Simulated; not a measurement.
Calculated with an electronic-structure code (gas phase, PBE0-D4/def2-TZVP geometries, no zero-point term in ΔE). CBS: MP2 limit from def2 TZ/QZ plus the TZ coupled-cluster correction, frozen cores. Functionals use def2-TZVPP. B3LYP here is the variant with VWN-RPA as its local correlation; programs differ in this. Elements past krypton have def2 core potentials. For Sb outer-core shells are correlated without core-valence functions, which leaves a few kJ/mol of doubt a bond. One conformer a species, not always the lowest.

`FC(F)O[SiH3]` + `[BH2][SbH][CH3]` → `[BH2][SbH][SiH3]` + `COC(F)F`  (formal exchange of groups at the Si–O bond)

`FC(F)O[SiH3]`:

Z-matrix (Å, degrees):
```
C
F 1 1.359
O 1 1.341 2 111.1
F 1 1.354 2 106.1 3 120.7
H 1 1.092 2 108.8 3 -122.5
Si 3 1.675 1 126.1 2 43.8
H 6 1.481 3 110.7 1 44.9
H 6 1.481 3 110.0 1 -77.2
H 6 1.478 3 104.0 1 164.4
```

`[BH2][SbH][CH3]`:

Z-matrix (Å, degrees):
```
C
Sb 1 2.161
H 1 1.088 2 111.2
H 1 1.089 2 109.0 3 -121.4
H 1 1.090 2 107.8 3 120.2
B 2 2.197 1 99.9 3 -55.0
H 2 1.704 1 97.7 3 42.7
H 6 1.194 2 120.0 1 147.2
H 6 1.195 2 120.1 1 -40.8
```

`[BH2][SbH][SiH3]`:

Cartesian coordinates in Å:
```
B -1.207 -0.871 1.139
Sb -0.923 1.178 0.392
Si 0.900 0.331 -1.199
H -1.543 -1.714 0.362
H -1.099 -1.136 2.297
H 0.147 1.685 1.618
H 1.653 1.497 -1.731
H 0.211 -0.364 -2.317
H 1.861 -0.605 -0.561
```

`COC(F)F`:

Z-matrix (Å, degrees):
```
C
O 1 1.417
H 1 1.093 2 111.2
H 1 1.096 2 110.9 3 122.1
H 1 1.088 2 106.4 3 -119.3
C 2 1.349 1 113.9 3 -66.8
F 6 1.336 2 107.6 1 -172.4
F 6 1.360 2 111.2 1 70.3
H 6 1.099 2 113.6 1 -50.8
```

| level | ΔE (kJ/mol) | difference from CCSD(T)/CBS |
| --- | --- | --- |
| ωB97X-V | 99.3 | -6.1 |
| revPBE | 84.9 | -20.5 |
| BLYP | 99.7 | -5.7 |
| B3LYP | 101.4 | -4.0 |
| MP2/def2-SVP | 89.5 | -15.9 |
| MP2/def2-TZVPP | 109.7 | 4.3 |
| SCS-MP2/def2-TZVPP | 111.3 | 5.9 |
| CCSD(T)/def2-TZVPP | 104.4 | -1.0 |
| HF/def2-QZVPP | 113.2 | 7.8 |
| HF/CBS(def2) | 113.4 | 8.0 |
| CCSD(T)/CBS | 105.4 | 0 |

(1) What do rigid-rotor, harmonic-oscillator terms from PBE0-D4/def2-TZVP frequencies (298.15 K, 1 bar) make of the CCSD(T)/CBS value? (Estimate.)

Largest T1 diagnostic among the species: 0.015.

## Answers

(1) The calculation gave: ΔZPE = +3.5 kJ/mol, ΔH = +108.9 kJ/mol, ΔS = -1 J/(mol·K), ΔG = +109.0 kJ/mol. Modes under 50 cm⁻¹ make the entropy rough.

From PBE to PBE0 (25 % exact exchange), in def2-TZVPP and without D4, ΔE moves by +3.1 kJ/mol. At CCSD(T), def2-SVP lies −24.0 kJ/mol from the extrapolated value and def2-TZVPP −1.0 kJ/mol.

CCSD(T)/CBS has its own doubt, a few kJ/mol and more with outer-core shells, so smaller differences from it don't rank the levels.

Wall times of runs on species here (9 atoms): PBE0-D4/def2-TZVPP single point (4 runs), 1.7 to 4.9 s each on 2 to 4 threads; CCSD(T)/def2-SVP single point (4 runs), 2.8 to 7 s each on 2 to 4 threads; wB97X-V/def2-TZVPP single point (4 runs), 4.3 to 11 s each on 2 to 4 threads; MP2/def2-QZVPP single point (4 runs), 12 to 42 s each on 2 to 4 threads; CCSD(T)/def2-TZVPP single point (4 runs), 2.6 s to 1.9 min each on 2 to 4 threads, plus one NVIDIA H100 GPU for one of the runs; PBE0-D4/def2-TZVP vibrational analysis (4 runs), 47 s to 3.5 min each on 2 to 4 threads, plus one NVIDIA H100 GPU for one of the runs. They ran on various AMD EPYC, Arm Neoverse and Intel Xeon processors (where recorded). Some hosts and some GPUs were shared with other jobs. The program was a development build.
